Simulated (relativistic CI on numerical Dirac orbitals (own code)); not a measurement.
Rg³³⁺: computed level list

Method of calculation: Dirac-Coulomb-Breit CI, KLI orbitals optimised for each configuration, QED by a radiative potential, unscaled Slater integrals (own radial code, finite nucleus).

Configuration list (outside the closed core [Kr] 4d10 4f14): 5s2 5p6 5d10, 5s2 5p6 5d9 5f, 5s2 5p6 5d9 6s, 5s2 5p6 5d9 5g, 5s2 5p5 5d10 5f, 5s2 5p6 5d9 6p, 5s2 5p5 5d10 5g, 5s 5p6 5d10 5f, 5s2 5p6 5d9 6d. Double excitations out of closed p, d and f shells are left out; levels of such configurations are missing from the list, as are those of other unlisted configurations, and high levels can miss mixing partners.

| No. | Configuration | Term | J | E (10³ cm⁻¹) | % | Landé g |
| --- | --- | --- | --- | --- | --- | --- |
| 1 | 5s2 5p6 5d10 | 1S | 0 | 0.0 | 100 |  |
| 2 | 5s2 5p6 5d9 5f | 3P° | 0 | 1547.3 | 100 |  |
| 3 | 5s2 5p6 5d9 5f | 3P° | 1 | 1568.7 | 75 | 1.242 |
| 4 | 5s2 5p6 5d9 5f | 3H° | 5 | 1594.3 | 56 | 1.023 |
| 5 | 5s2 5p6 5d9 5f | 3D° | 2 | 1598.5 | 53 | 1.106 |
| 6 | 5s2 5p6 5d9 5f | 3F° | 3 | 1616.5 | 57 | 1.071 |
| 7 | 5s2 5p6 5d9 5f | 3G° | 4 | 1620.4 | 49 | 1.026 |
| 8 | 5s2 5p6 5d9 5f | 3H° | 6 | 1649.5 | 100 | 1.164 |
| 9 | 5s2 5p6 5d9 5f | 1D° | 2 | 1658.2 | 51 | 1.096 |
| 10 | 5s2 5p6 5d9 5f | 3F° | 4 | 1682.7 | 65 | 1.154 |
| 11 | 5s2 5p6 5d9 5f | 3G° | 5 | 1695.0 | 81 | 1.159 |
| 12 | 5s2 5p6 5d9 5f | 3D° | 3 | 1702.8 | 45 | 1.118 |
| 13 | 5s2 5p6 5d9 5f | 3D° | 1 | 1753.6 | 69 | 0.771 |
| 14 | 5s2 5p6 5d9 6s | 3D | 3 | 1841.3 | 100 | 1.330 |
| 15 | 5s2 5p6 5d9 6s | 1D | 2 | 1853.5 | 57 | 1.069 |
| 16 | 5s2 5p6 5d9 5f | 3H° | 4 | 1867.0 | 81 | 0.835 |
| 17 | 5s2 5p6 5d9 5f | 3F° | 2 | 1880.5 | 46 | 0.898 |
| 18 | 5s2 5p6 5d9 5f | 3G° | 3 | 1915.4 | 70 | 0.826 |
| 19 | 5s2 5p6 5d9 5f | 3D° | 2 | 1927.7 | 45 | 1.220 |
| 20 | 5s2 5p6 5d9 5f | 3H° | 5 | 1948.0 | 43 | 1.040 |
| 21 | 5s2 5p6 5d9 5f | 3F° | 3 | 1966.9 | 37 | 1.138 |
| 22 | 5s2 5p6 5d9 5f | 3G° | 4 | 1971.6 | 47 | 1.071 |
| 23 | 5s2 5p6 5d9 6s | 3D | 1 | 2122.5 | 100 | 0.494 |
| 24 | 5s2 5p6 5d9 6s | 3D | 2 | 2130.3 | 57 | 1.090 |
| 25 | 5s2 5p6 5d9 5f | 1P° | 1 | 2167.5 | 92 | 0.976 |
| 26 | 5s2 5p6 5d9 6p | 3P° | 2 | 2256.7 | 51 | 1.295 |
| 27 | 5s2 5p6 5d9 6p | 3F° | 3 | 2262.4 | 45 | 1.105 |
| 28 | 5s2 5p6 5d9 6p | 3F° | 2 | 2537.9 | 76 | 0.759 |
| 29 | 5s2 5p6 5d9 6p | 3D° | 1 | 2561.7 | 48 | 0.844 |
| 30 | 5s2 5p6 5d9 6p | 3F° | 4 | 2960.6 | 100 | 1.247 |
| 31 | 5s2 5p6 5d9 6p | 1D° | 2 | 2969.4 | 48 | 1.204 |
| 32 | 5s2 5p6 5d9 6p | 1P° | 1 | 2971.1 | 59 | 1.127 |
| 33 | 5s2 5p6 5d9 6p | 3D° | 3 | 2982.5 | 71 | 1.237 |
| 34 | 5s2 5p5 5d10 5f | 3D | 1 | 3175.4 | 60 | 0.497 |
| 35 | 5s2 5p5 5d10 5f | 3D | 2 | 3217.4 | 42 | 1.043 |
| 36 | 5s2 5p6 5d9 6p | 3P° | 0 | 3227.9 | 100 |  |
| 37 | 5s2 5p6 5d9 6p | 3P° | 1 | 3247.5 | 48 | 1.019 |
| 38 | 5s2 5p6 5d9 6p | 3F° | 3 | 3248.2 | 53 | 1.065 |
| 39 | 5s2 5p6 5d9 6p | 3D° | 2 | 3260.7 | 54 | 1.061 |
| 40 | 5s2 5p5 5d10 5f | 3F | 3 | 3269.5 | 36 | 1.122 |
| 41 | 5s2 5p5 5d10 5f | 3G | 4 | 3276.7 | 47 | 1.052 |
| 42 | 5s2 5p5 5d10 5f | 1F | 3 | 3294.9 | 35 | 1.009 |
| 43 | 5s2 5p5 5d10 5f | 3G | 5 | 3310.7 | 63 | 1.186 |
| 44 | 5s2 5p6 5d9 5g | 3I | 7 | 3346.1 | 100 | 1.140 |
| 45 | 5s2 5p6 5d9 5g | 3F | 4 | 3346.6 | 31 | 1.139 |
| 46 | 5s2 5p6 5d9 5g | 3I | 6 | 3347.4 | 54 | 1.013 |
| 47 | 5s2 5p6 5d9 5g | 1H | 5 | 3377.6 | 43 | 0.981 |
| 48 | 5s2 5p6 5d9 5g | 3H | 6 | 3387.9 | 82 | 1.134 |
| 49 | 5s2 5p5 5d10 5f | 1D | 2 | 3392.1 | 31 | 0.911 |
| 50 | 5s2 5p6 5d9 5g | 3G | 4 | 3398.1 | 31 | 0.969 |
| 51 | 5s2 5p6 5d9 5g | 3D | 1 | 3404.7 | 60 | 0.498 |
| 52 | 5s2 5p6 5d9 5g | 3G | 3 | 3404.9 | 31 | 0.945 |
| 53 | 5s2 5p6 5d9 5g | 3F | 2 | 3408.9 | 58 | 0.829 |
| 54 | 5s2 5p6 5d9 5g | 3G | 5 | 3418.7 | 42 | 1.157 |
| 55 | 5s2 5p5 5d10 5f | 3F | 4 | 3438.6 | 40 | 1.157 |
| 56 | 5s2 5p5 5d10 5f | 3D | 3 | 3441.8 | 22 | 1.120 |
| 57 | 5s2 5p5 5d10 5f | 1D | 2 | 3443.7 | 32 | 1.036 |
| 58 | 5s2 5p6 5d9 6d | 3P | 1 | 3569.0 | 46 | 1.587 |
| 59 | 5s2 5p6 5d9 6d | 3G | 4 | 3583.1 | 51 | 1.042 |
| 60 | 5s2 5p6 5d9 6d | 3D | 2 | 3589.6 | 50 | 1.187 |
| 61 | 5s2 5p6 5d9 6d | 3F | 3 | 3597.6 | 49 | 1.085 |
| 62 | 5s2 5p6 5d9 5g | 3D | 3 | 3620.9 | 59 | 1.212 |
| 63 | 5s2 5p6 5d9 5g | 3I | 5 | 3623.8 | 82 | 0.863 |
| 64 | 5s2 5p6 5d9 5g | 3I | 6 | 3640.6 | 42 | 1.035 |
| 65 | 5s2 5p6 5d9 5g | 3G | 3 | 3644.9 | 53 | 0.884 |
| 66 | 5s2 5p6 5d9 5g | 3G | 4 | 3659.9 | 41 | 1.044 |
| 67 | 5s2 5p6 5d9 5g | 3H | 4 | 3668.5 | 46 | 0.939 |
| 68 | 5s2 5p6 5d9 5g | 3H | 5 | 3670.5 | 41 | 1.066 |
| 69 | 5s2 5p6 5d9 6d | 1P | 1 | 3692.8 | 56 | 1.152 |
| 70 | 5s2 5p6 5d9 5g | 1D | 2 | 3695.1 | 54 | 0.969 |

Energies count from the lowest computed level; ° marks odd parity.

The mean weight of the leading LS term, summed over parents, in these 70 levels is 58 %, and that of the leading jj configuration (from the same eigenvectors) 87 %, so jj coupling describes them better and the LS labels are nominal.

At this charge energies of transitions that change n are usually good to better than 1 %, and those within a shell (Δn = 0) to a few per cent.

LS names give the leading component of a level, which can be under half, so a name can repeat, a term be missing and a line seem to break the LS rules.

Run time: the calculation behind this took 1.4 s on one thread of Arm Neoverse N1. The host was shared with other jobs.
